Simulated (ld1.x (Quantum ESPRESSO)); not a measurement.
## Building the PAW potential for Cm (PBEsol, scalar-relativistic).

ld1.x (Quantum ESPRESSO) 7.5 input, shortened:

```
&input
   title='Cm', zed=96., rel=1, dft='PBESOL', iswitch=3,
   config='[Rn] 5f7 6d1 7s2 7p0'
 /
 &inputp
   pseudotype=3, lpaw=.true., tm=.true., lloc=-1, rcloc=1.75,
   nlcc=.false.,
   which_augfun='BESSEL', rmatch_augfun=1.40
 /
6
6S  1  0   2.00   0.00  1.95  2.15  0.0
7S  2  0   2.00   0.00  1.95  2.15  0.0
6P  2  1   6.00   0.00  2.20  2.40  0.0
7P  3  1   0.00   0.00  2.20  2.40  0.0
6D  3  2   1.00   0.00  1.90  2.40  0.0
6D  3  2   0.00   1.15  1.90  2.40  0.0
 &test
   configts(1)='6s2 6p6 6d1 7s2 7p0'
 /
```

All-electron outer shells of the reference configuration (PBEsol, scalar-relativistic, ld1.x):

```
shell  level (eV)  outermost node (bohr)  outermost maximum (bohr)
   5d     -120.98                   0.40                      0.73
   6s      -56.11                   0.72                      1.23
   6p      -25.98                   0.82                      1.49
   5f       -6.81                   0.40                      0.91
   7s       -4.56                   1.60                      3.23
   6d       -2.03                   0.98                      2.25
   7p       -1.08                   2.06                      4.76
```

(1) Does the generator finish with these settings?

Answers

(1) No. ld1.x (Quantum ESPRESSO) 7.5 stopped with "new_paw_hamiltonian: negative rho": the spherical valence density built from the smooth waves and the augmentation charge turned negative at some radius.

Time and hardware: the calculation behind this lasted 0.95 s of wall time on one thread (processor not recorded).
